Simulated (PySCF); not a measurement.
Si(AsH2)(F)(OH)2 (AsFH4O2Si), SMILES O[Si](O)(F)[AsH2]. Atoms are numbered in the order given.

```xyz
9

O     -0.8581    -1.1219     1.5829
Si    -0.8089    -0.2650     0.1790
O     -1.9133     0.9617     0.3117
F     -1.2704    -1.1970    -1.0761
As     1.3728     0.4749    -0.3180
H     -1.7308    -1.2453     1.9795
H     -2.1894     1.4078    -0.4978
H      1.6091     0.8625     1.1414
H      1.9363    -0.9299    -0.1056
```
Charge 0, spin multiplicity 1.

Geometry: B3LYP-D3(BJ)/def2-SVP. The structure was generated by enumeration, and PubChem lists no compound with its InChIKey, so it may never have been made. One conformer was computed; it need not be the lowest.

These are PBE0/def2-TZVP run with PySCF values and carry that method's errors.

Atomic charges (e):

| atom | meta-Löwdin | Mulliken |
|---|---|---|
| O1 | -0.75 | -0.51 |
| Si2 | 1.39 | 0.73 |
| O3 | -0.76 | -0.52 |
| F4 | -0.52 | -0.31 |
| As5 | -0.13 | -0.23 |
| H6 | 0.36 | 0.33 |
| H7 | 0.36 | 0.33 |
| H8 | 0.02 | 0.08 |
| H9 | 0.02 | 0.09 |

Computed Mayer and Wiberg (Löwdin basis) orders of the bonds:
```
bond     Mayer  Wiberg
-------  -----  ------
O1–Si2    1.24    1.70
Si2–O3    1.20    1.67
Si2–F4    1.08    1.66
Si2–As5   1.05    1.30
O1–H6     0.86    1.00
O3–H7     0.87    1.02
As5–H8    0.94    0.97
As5–H9    0.94    0.97
```
